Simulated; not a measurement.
Neutral technetium, 43 electrons, occupied as [Kr] 4d5 5s2. Method: Dirac Kohn-Sham, PBEsol, spin-unpolarised, spherical densities, finite nucleus; open shells fill j = l - 1/2 first; Fermi nuclear charge, rms radius 4.4112 fm; computed with a radial shooting solver on a logarithmic mesh with Libxc functionals.

X-ray form factor f0, the Fourier transform of the density (f0(0) = 43):

sin(theta)/lambda (1/angstrom),f0 (electrons)
0.05,41.983
0.1,39.532
0.15,36.658
0.2,33.896
0.25,31.376
0.3,29.100
0.4,25.264
0.5,22.308
0.6,20.016
0.8,16.458
1,13.457
1.25,10.360
1.5,8.176
2,5.959

The run behind this took 3.9 s of wall time on one thread (processor not recorded).
